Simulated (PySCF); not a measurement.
Cartesian coordinates in Å; atom numbers follow the order of the lines, from 1:
```xyz
15

C    -2.125   -0.458   -0.502
C    -1.250    0.674    0.035
N     0.104    0.641   -0.456
Si    1.320   -0.368    0.221
N     2.711    0.031   -0.720
H    -3.130   -0.386   -0.096
H    -1.699   -1.418   -0.223
H    -2.183   -0.408   -1.588
H    -1.207    0.610    1.124
H    -1.701    1.638   -0.232
H     0.137    0.770   -1.457
H     1.340   -0.025    1.651
H     1.193   -1.825    0.069
H     3.556   -0.478   -0.521
H     2.929    1.009   -0.832
```

Geometry: GFN2-xTB; GIAO shifts from PySCF, gas phase, non-relativistic, averaged over equivalent atoms.

At BP86/MINI (39 basis functions, 7.1 s wall time on 1 thread of an Intel Xeon Platinum 8259CL, shared host):
| atoms | δ (ppm) |
| --- | --- |
| C2 | 41.4 |
| C1 | 22.5 |
| N3 | -27.1 |
| N5 | -52.7 |
| Si4 | -39.3 |
| H12/H13 | 3.18 |
| H9/H10 | 2.04 |
| H6/H7/H8 | 0.85 |
| H11 | -1.65 |
| H14/H15 | -1.77 |

Scale: TMS for 13C (σ = 218.79 ppm) and 29Si (σ = 599.38 ppm) and 1H (σ = 30.62 ppm); 15N (σ = 293.39 ppm) vs NH3 (reference shieldings calculated alike).

Question: Predict the values at PBE0/pcSseg-1 on the same geometry.

Answer: 
| atoms | δ at PBE0/pcSseg-1 | change |
| --- | --- | --- |
| C2 | 40.4 | -1.0 |
| C1 | 23.8 | +1.3 |
| N3 | 43.5 | +70.6 |
| N5 | 10.7 | +63.4 |
| Si4 | -34.7 | +4.6 |
| H12/H13 | 5.18 | +2.00 |
| H9/H10 | 2.97 | +0.93 |
| H6/H7/H8 | 1.12 | +0.27 |
| H11 | 0.22 | +1.87 |
| H14/H15 | 0.04 | +1.81 |

δ = σ(ref) − σ, references computed at the same level: 13C (σref 186.93), 29Si (σref 349.16), 1H (σref 31.72) against TMS; 15N (σref 267.73) vs NH3.

The largest change is at N3 (nitrogen bonded to C, Si, H). Cost: 142 basis functions, 26 s wall time on 1 thread of an Arm Neoverse N1, shared host.

Experimental scales use liquid or dissolved standards, which lie at an offset from isolated NH3 (liquid NH3: subtract about 20 ppm).
